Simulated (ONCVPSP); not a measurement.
# Transferability test, ONCV potential for californium (Cf)

ONCVPSP 4.0.1 input, shortened (lines: element, Z, core and valence counts, functional; n l f; lmax; l rc ep ncon nbas qcut; lloc lpopt rc5 dvloc0; l nproj debl; icmod fcfact rcfact), LDA (Perdew-Wang 92), scalar-relativistic:

```
  Cf 98.00   13    5  -001012      upf
    1    0    2.00
    2    0    2.00
    2    1    6.00
    3    0    2.00
    3    1    6.00
    3    2   10.00
    4    0    2.00
    4    1    6.00
    4    2   10.00
    4    3   14.00
    5    0    2.00
    5    1    6.00
    5    2   10.00
    5    3    9.00
    6    0    2.00
    6    1    6.00
    6    2    1.00
    7    0    2.00
    3
    0    2.25    0.00    5    9    6.60
    1    1.55    0.00    4    7    4.30
    2    3.85    0.00    5    9    4.80
    3    1.60    0.00    3    8   12.20
    4    3    1.55    3.00
    0    2    2.20
    1    2    0.60
    2    2    1.00
    3    1    2.20
    2    0.65    1.05
```

In the p channel the program set the typed energies aside and used -1.002, 0.250 Ha.

Energies are relative to the spin-unpolarised reference configuration 5f9 6s2 6p6 6d1 7s2; without spin polarisation the order of configurations can differ from experiment.

**Question.** Give the all-electron excitation energy and the error of the potential for: 5f10 6s2 6p6 6d0 7s2; 5f10 6s2 6p6 6d0 7s1; 5f10 6s2 6p6 6d0 7s0; 5f10 6s2 6p5 6d0 7s2.

**Answer.**

```
valence configuration  charge  ΔE all-electron (eV)  error AE − PS (meV)
 5f10 6s2 6p6 6d0 7s2       0                -4.911                 -105
 5f10 6s2 6p6 6d0 7s1      +1                 1.946                 -106
 5f10 6s2 6p6 6d0 7s0      +2                14.534                 -106
 5f10 6s2 6p5 6d0 7s2      +1                24.402                 -182
```

Levels in the configuration 5f10 6s2 6p6 6d0 7s2:

```json
{"level": "5f", "all-electron (eV)": "-4.226", "pseudo (eV)": "-4.163"}
{"level": "6s", "all-electron (eV)": "-56.572", "pseudo (eV)": "-56.446"}
{"level": "6p", "all-electron (eV)": "-24.347", "pseudo (eV)": "-24.368"}
{"level": "7s", "all-electron (eV)": "-4.176", "pseudo (eV)": "-4.174"}
```

The ONCVPSP run behind this needed 5.9 s (wall time) on one thread (processor not recorded).
